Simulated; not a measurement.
The input (input.yaml):

```yaml
crystal:
  periodic: [false, false, false]
  atoms:
    - { symbol: Ge, position_ang: [-0.046644, 0.0, -0.052707] }
    - { symbol: H, position_ang: [0.049515, 0.0, 1.492706] }
    - { symbol: F, position_ang: [1.582409, 0.0, -0.661465] }
    - { symbol: H, position_ang: [-0.71084, 1.280163, -0.576238] }
    - { symbol: H, position_ang: [-0.71084, -1.280163, -0.576238] }
    - { symbol: F, position_ang: [-0.039401, 0.0, 3.602141] }
magnetization:
  spin_polarized: true
  initial_magnetization: 1
basis:
  gaussian: { orbitals: def2-SVP }
hamiltonian:
  xc: pbe0
relax:
  f_tol: 0.03
  max_steps: 50
output:
  orbitals: {}
```

Launched with:

```bash
$ dft run input.yaml --threads 2 --pin off --max-ram 3072MiB --backend cpu --events-out ev --progress --plain --runs-dir out
```

Hardware: 2 threads of Arm Neoverse V1, with other jobs on the host.

Q: Roughly how long does this run take, and how much memory?

A: 62 s, with a peak of 0.22 GiB, for 28 ionic steps.
